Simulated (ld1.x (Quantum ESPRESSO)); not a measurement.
Cutoff test, americium, ultrasoft

- Element: Am
- Generator: ld1.x (Quantum ESPRESSO) 7.5
- Type: ultrasoft
- Functional: PBE
- Relativity: scalar-relativistic
- Frozen core: [Xe] 4f14 5d10
- Valence charge: 17
- Reference configuration: 5f7 6s2 6p6 6d0 7s0 7p0 (charge +2)
- Partial waves: 6s (bound): rcut 1.85, rcutus 2.20 bohr; 7s (bound, empty): rcut 1.85, rcutus 2.20 bohr; 6p (bound): rcut 2.20, rcutus 2.45 bohr; 7p (bound, empty): rcut 2.20, rcutus 2.45 bohr; 6d (bound, empty): rcut 2.40, rcutus 2.55 bohr; 6d channel at -0.6 Ry: rcut 2.40, rcutus 2.55 bohr; 5f (bound): rcut 1.65, rcutus 1.75 bohr; 5f channel at 0.15 Ry: rcut 1.65, rcutus 1.75 bohr
- Local potential: all-electron potential smoothed inside 2.55 bohr (lloc = -2)
- Core correction: none
- Augmentation charge: PSQ, inside the norm-conserving radii

The pseudo-atom Hamiltonian at the reference potential is diagonalised in spherical Bessel functions j_l(qr) that vanish at 20 bohr, with q² up to the cutoff. All-electron valence levels (Ry): 6s -4.7401, 7s -1.0876, 6p -2.6809, 7p -0.7183, 6d -0.9675, 5f -1.1800.

Problem. How do the lowest levels (Ry) of each channel move with the cutoff, and are there ghosts?

Solution.

```tsv
cutoff (Ry)	s #1	s #2	p #1	p #2	d #1	d #2	f #1	Σ f·Δε (mRy)
8	-4.7256	-1.0668	-2.6530	-0.6939	-0.9434	-0.3675	-0.3358	6109.3
12	-4.7396	-1.0819	-2.6793	-0.7080	-0.9662	-0.3726	-0.3988	5482.5
15	-4.7398	-1.0856	-2.6809	-0.7148	-0.9680	-0.3730	-0.5706	4269.6
21	-4.7401	-1.0884	-2.6811	-0.7183	-0.9684	-0.3731	-0.8829	2082.0
30	-4.7402	-1.0884	-2.6812	-0.7185	-0.9684	-0.3731	-1.1300	351.1
40	-4.7402	-1.0885	-2.6812	-0.7185	-0.9685	-0.3731	-1.1761	28.6
45	-4.7402	-1.0885	-2.6812	-0.7185	-0.9685	-0.3731	-1.1789	8.4
55	-4.7402	-1.0885	-2.6812	-0.7185	-0.9685	-0.3731	-1.1791	6.9
70	-4.7402	-1.0885	-2.6812	-0.7185	-0.9685	-0.3731	-1.1800	1.2
80	-4.7402	-1.0885	-2.6812	-0.7185	-0.9685	-0.3731	-1.1800	0.8
100	-4.7402	-1.0885	-2.6812	-0.7185	-0.9685	-0.3731	-1.1801	0.3
400	-4.7402	-1.0885	-2.6812	-0.7185	-0.9685	-0.3731	-1.1801	0.0
```

Result: no extra level below or beside the all-electron valence levels (s, p, d, f tested); 10 mRy is reached at 45 Ry and 1 mRy at 80 Ry.

Its largest configuration-test error is -823 meV.

Timing: the calculation behind this took 3.2 s on one thread (processor not recorded).
